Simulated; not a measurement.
Species: Es2+. Configuration: [Rn] 5f11.

Calculated with a radial shooting solver on a logarithmic mesh with Libxc functionals: scalar-relativistic Kohn-Sham, PBE, spin-unpolarised, spherical densities, point nucleus.

Energy parts (eV):
| part | energy |
|---|---|
| total | -920569.98 |
| kinetic | 1124694.61 |
| electron-nucleus | -2368032.69 |
| Hartree | 337468.12 |
| exchange-correlation | -14700.03 |

Orbitals (lengths in bohr, moments of r in powers of bohr; r(max) is where P^2 peaks; r(90%) holds 90 % of the orbital's charge):
orbital  occ.  eigenvalue (eV)   <1/r>    r(max)       <r^4>  r(90%)
1s          2        -139390.6   142.0  0.007034   1.300e-07  0.0227
2s          2        -26833.79   33.45   0.04287  0.00001715  0.0801
2p          6        -21615.32   26.56   0.03757  0.00001707  0.0799
3s          2        -6939.871   12.21    0.1221   0.0006040   0.194
3p          6        -5517.499   10.31    0.1269   0.0007704   0.207
3d         10        -4432.528   9.473    0.1042   0.0006016   0.195
4s          2        -1851.364   5.348    0.2709     0.01176   0.405
4p          6        -1388.884   4.593    0.2936     0.01709   0.446
4d         10        -975.6118   4.144    0.2961     0.02103   0.471
4f         14        -554.9834   3.805    0.2536     0.02164   0.476
5s          2        -434.0910   2.467    0.5524      0.1935   0.813
5p          6        -286.5622   2.095    0.6188      0.3296   0.930
5d         10        -145.9462   1.757    0.6906      0.6411    1.10
6s          2         -72.7724   1.041     1.162       4.777    1.82
6p          6         -39.0531  0.7959     1.420       13.27    2.35
5f         11         -19.0247   1.178    0.8471       5.964    1.85
7s          0         -15.5708  0.3838     2.921       200.7    4.64
6d          0         -13.0717  0.4718     2.129       115.3    4.07
7p          0          -9.9758  0.2915     3.853       599.3    6.10

The highest occupied level is 5f at -19.025 eV. Summed over all electrons, <r^2> = 53.32 bohr^2, which gives a Langevin (diamagnetic) susceptibility term of -42.2 x 10^-6 cm^3/mol. The density falls to 0.001 e/bohr^3 at r = 3.54 bohr.

The run behind this needed 0.25 s (wall time) on one thread (processor not recorded).
